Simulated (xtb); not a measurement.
xtb input (GFN2-xTB):

```bash
xtb mol.xyz --gfn 2 --ohess tight --chrg 1 --uhf 0
```
mol.xyz:
```
15

C      1.90280653    -0.69252284    -0.17280052
C      0.75190484    -0.41737058     0.84260599
B     -0.52148285     0.28090129     0.17227410
N     -1.21423631     1.40217773     0.57379693
N     -1.01528393    -0.37369354    -1.14900269
H      1.65867620    -1.39330220    -0.94056321
H      2.73604192    -1.15396996     0.38244393
H      2.27721549     0.17304540    -0.65475453
H      1.10014447     0.26016327     1.64028967
H      0.42588027    -1.31509398     1.26458810
H     -1.97456040     1.78138932     0.17856295
H     -0.90685893     1.85204725     1.46423585
H     -0.32471081    -0.41745136    -1.82978664
H     -1.83332341     0.02539863    -1.55023219
H     -1.27082581    -1.41079853    -1.01188565
```

Output:

```
           -------------------------------------------------
          |                Calculation Setup                |
           -------------------------------------------------

           -------------------------------------------------
          |                 G F N 2 - x T B                 |
           -------------------------------------------------

        Reference                      10.1021/acs.jctc.8b01176
      * Hamiltonian:
        H0-scaling (s, p, d)           1.850000    2.230000    2.230000
        zeta-weighting                 0.500000
      * Dispersion:
        s8                             2.700000
        a1                             0.520000
        a2                             5.000000
        s9                             5.000000
      * Repulsion:
        kExp                           1.500000    1.000000
        rExp                           1.000000
      * Coulomb:
        alpha                          2.000000
        third order                    shell-resolved
        anisotropic                    true
        a3                             3.000000
        a5                             4.000000
        cn-shift                       1.200000
        cn-exp                         4.000000
        max-rad                        5.000000

          ...................................................
          :                      SETUP                      :
          :.................................................:
          :  # basis functions                  30          :
          :  # atomic orbitals                  30          :
          :  # shells                           20          :
          :  # electrons                        30          :
          :  max. iterations                   250          :
          :  Hamiltonian                  GFN2-xTB          :
          :  restarted?                      false          :
          :  GBSA solvation                  false          :
          :  PC potential                    false          :
          :  electronic temp.          300.0000000     K    :
          :  accuracy                    1.0000000          :
          :  -> integral cutoff          0.2500000E+02      :
          :  -> integral neglect         0.1000000E-07      :
          :  -> SCF convergence          0.1000000E-05 Eh   :
          :  -> wf. convergence          0.1000000E-03 e    :
          :  Broyden damping             0.4000000          :
          :  net charge                          1          :
          :  unpaired electrons                  0          :
          ...................................................

 iter      E             dE          RMSdq      gap      omega  full diag
   1    -16.1718351 -0.161718E+02  0.524E+00    6.45       0.0  T
   2    -16.2973163 -0.125481E+00  0.357E+00    5.00       1.0  T
   3    -16.2997226 -0.240632E-02  0.180E+00    5.53       1.0  T
   4    -16.3107021 -0.109795E-01  0.956E-01    4.78       1.0  T
   5    -16.3204350 -0.973282E-02  0.242E-01    5.12       1.0  T
   6    -16.3204334  0.160404E-05  0.863E-02    5.15       1.0  T
[...]
   5 B    6 C           1     1.5744934     1.5744934     1.5744934
   6 C    6 C           1     1.5343928     1.5343928     1.5343928
   1 H    7 N           5     1.0174461     1.0253311     1.0085501
   5 B    7 N           2     1.4616369     1.5601830     1.3630907

           -------------------------------------------------
          |               Frequency Printout                |
           -------------------------------------------------
 projected vibrational frequencies (cm⁻¹)
eigval :       -0.00    -0.00     0.00     0.00     0.00     0.00
eigval :       42.99    66.33   212.72   261.09   335.95   366.29
eigval :      416.10   535.40   666.94   712.27   733.92   789.81
Molecule has no symmetry elements
It seems to be the C1 point group
eigval :      815.63   817.91   994.24   996.85  1078.79  1106.69
eigval :     1219.68  1292.48  1321.96  1420.84  1428.39  1437.99
eigval :     1443.64  1454.40  1502.29  1522.20  1550.07  2962.86
eigval :     2991.34  3014.86  3028.11  3068.81  3282.45  3330.90
eigval :     3342.05  3466.36  3494.26
 reduced masses (amu)
   1:  9.79   2: 10.39   3: 10.41   4: 11.18   5: 10.81   6:  9.97   7:  6.22   8:  2.51
   9:  9.27  10:  2.26  11:  8.59  12:  6.70  13:  9.12  14:  1.13  15: 10.73  16:  3.29
  17:  3.55  18:  4.37  19:  5.37  20:  4.69  21:  4.73  22:  3.48  23:  8.73  24:  8.35
  25:  3.24  26:  4.61  27:  3.03  28:  3.00  29:  1.97  30:  3.78  31:  1.70  32:  2.81
  33:  1.56  34:  1.53  35:  8.26  36:  1.92  37:  1.55  38:  1.70  39:  1.84  40:  1.63
  41:  1.87  42:  1.89  43:  1.60  44:  1.60  45:  2.05
 IR intensities (km·mol⁻¹)
   1: 13.95   2:  5.90   3:  6.23   4: 14.81   5: 11.67   6:  8.43   7:  1.33   8:  0.55
   9: 15.96  10:  2.23  11:  7.96  12:  5.89  13:  5.94  14:  1.44  15:  3.60  16:  0.28
  17:175.99  18: 11.46  19: 45.14  20:168.14  21: 90.56  22: 31.91  23:  3.41  24:145.10
  25:  1.93  26:  1.97  27:302.96  28:  9.27  29: 64.93  30: 82.21  31: 61.97  32: 11.77
  33:  8.10  34:  8.54  35:329.73  36:  3.46  37:  3.41  38: 32.16  39: 38.19  40:  5.09
  41:124.04  42: 74.69  43: 39.67  44: 30.96  45: 33.90
 Raman intensities (Ä⁴*amu⁻¹)
   1:  0.00   2:  0.00   3:  0.00   4:  0.00   5:  0.00   6:  0.00   7:  0.00   8:  0.00
   9:  0.00  10:  0.00  11:  0.00  12:  0.00  13:  0.00  14:  0.00  15:  0.00  16:  0.00
  17:  0.00  18:  0.00  19:  0.00  20:  0.00  21:  0.00  22:  0.00  23:  0.00  24:  0.00
  25:  0.00  26:  0.00  27:  0.00  28:  0.00  29:  0.00  30:  0.00  31:  0.00  32:  0.00
  33:  0.00  34:  0.00  35:  0.00  36:  0.00  37:  0.00  38:  0.00  39:  0.00  40:  0.00
  41:  0.00  42:  0.00  43:  0.00  44:  0.00  45:  0.00
 output can be read by thermo (or use thermo option).
 writing <g98.out> molden fake output.
 recommended (thermochemical) frequency scaling factor: 1.0
           -------------------------------------------------
          |             Thermodynamic Functions             |
           -------------------------------------------------

c1  symmetry found (for desy threshold:  0.10E+00) used in thermo

          ...................................................
          :                      SETUP                      :
          :.................................................:
          :  # frequencies                          39      :
          :  # imaginary freq.                       0      :
          :  linear?                             false      :
          :  only rotor calc.                    false      :
          :  symmetry                               c1      :
          :  rotational number                       1      :
          :  scaling factor                  1.0000000      :
          :  rotor cutoff                   50.0000000 cm⁻¹ :
          :  imag. cutoff                  -20.0000000 cm⁻¹ :
          :.................................................:

    mode    ω/cm⁻¹     T·S(HO)/kcal·mol⁻¹    T·S(FR)/kcal·mol⁻¹   T·S(vib)
   ------------------------------------------------------------------------
       1     42.99    -1.52537 ( 35.35%)    -1.10046 ( 64.65%)    -1.25065
       2     66.33    -1.26990 ( 75.60%)    -0.97228 ( 24.40%)    -1.19727
       3    212.72    -0.60232 ( 99.70%)    -0.62744 (  0.30%)    -0.60240
       4    261.09    -0.49328 ( 99.87%)    -0.56677 (  0.13%)    -0.49337
   ------------------------------------------------------------------------

   temp. (K)  partition function   enthalpy   heat capacity  entropy
                                   cal/mol     cal/K/mol   cal/K/mol   J/K/mol
 298.15  VIB   97.6                 2917.260     19.262     17.725
         ROT  0.111E+06              888.752      2.981     26.074
         INT  0.109E+08             3806.012     22.242     43.799
         TR   0.603E+27             1481.254      4.968     38.759
         TOT                        5287.2662    27.2106    82.5579   345.4223
Note: The following floating-point exceptions are signalling: IEEE_UNDERFLOW_FLAG IEEE_DENORMAL
normal termination of xtb

       T/K    H(0)-H(T)+PV         H(T)/Eh          T*S/Eh         G(T)/Eh
   ------------------------------------------------------------------------
    298.15    0.842580E-02    0.141758E+00    0.392259E-01    0.102532E+00
   ------------------------------------------------------------------------

         :::::::::::::::::::::::::::::::::::::::::::::::::::::
         ::                  THERMODYNAMIC                  ::
         :::::::::::::::::::::::::::::::::::::::::::::::::::::
         :: total free energy         -15.979256360692 Eh   ::
         ::.................................................::
         :: total energy              -16.081787934567 Eh   ::
         :: zero point energy           0.133331708846 Eh   ::
         :: G(RRHO) w/o ZPVE           -0.030800134971 Eh   ::
         :: G(RRHO) contrib.            0.102531573875 Eh   ::
         :::::::::::::::::::::::::::::::::::::::::::::::::::::

optimized geometry written to: xtbopt.xyz

           -------------------------------------------------
          | TOTAL ENERGY              -16.081787934567 Eh   |
          | TOTAL ENTHALPY            -15.940030430633 Eh   |
          | TOTAL FREE ENERGY         -15.979256360692 Eh   |
          | GRADIENT NORM               0.000270047001 Eh/α |
          | HOMO-LUMO GAP               5.507579306017 eV   |
           -------------------------------------------------

------------------------------------------------------------------------
------------------------------------------------------------------------
 total:
 SCF:
 ANC optimizer:
 analytical hessian:
```

It need not be the lowest isomer of its formula.
